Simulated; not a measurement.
Rf2+, 102 electrons, occupied as [Hg] 5f14 6p5.5 7s2 6d0.5 (fractional occupations, a model configuration). Calculated with a radial shooting solver on a logarithmic mesh with Libxc functionals: scalar-relativistic Kohn-Sham, r2SCAN, spin-unpolarised, spherical densities, finite nucleus; meta-GGA in the generalised Kohn-Sham scheme; Fermi nuclear charge, rms radius 5.95 fm (estimated from 0.836 A^(1/3) + 0.57 fm).

Normalised radial functions P(r) = r R(r), r in bohr:

```
   r/bohr * 5p, o 6d (the largest magnitude, 1.55, reaches the edge; | marks zero, & curves that meet)
0.0009139                             &
 0.001259                             &
 0.001719                             &
 0.002368                             o*
 0.003261                             o*
 0.004491                             o *
 0.006184                             o *
 0.008516                             o   *
  0.01163                             o    *
  0.01602                             o      *
  0.02206                             |o      *
  0.03039                             |o      *
  0.04185                             | o *
  0.05763                          *  |  o
  0.07873                   *         |  o
   0.1084                   *         | o
   0.1493                            o| *
   0.2056                         o   |              *
   0.2831                          o  |          *
   0.3899                  *          | o
    0.537  *                          |     o
   0.7336       *                     |  o
     1.01                     *  o    |
    1.391                  o        * |
    1.916                o            *
    2.639                   o         *
    3.634                        o    *
    4.964                           o *
    6.836                             &
    9.414                             &
```

5p: eigenvalue -362.79 eV, 3 radial nodes at r = 0.0505, 0.144, 0.336 bohr, <r> = 0.601 bohr, 90 % of the charge inside 0.852 bohr. 6d: eigenvalue -18.768 eV, 3 radial nodes at r = 0.131, 0.340, 0.834 bohr, <r> = 2.19 bohr, 90 % of the charge inside 3.30 bohr.

Time and hardware: the calculation behind this took 0.24 s of wall time on one thread (processor not recorded).
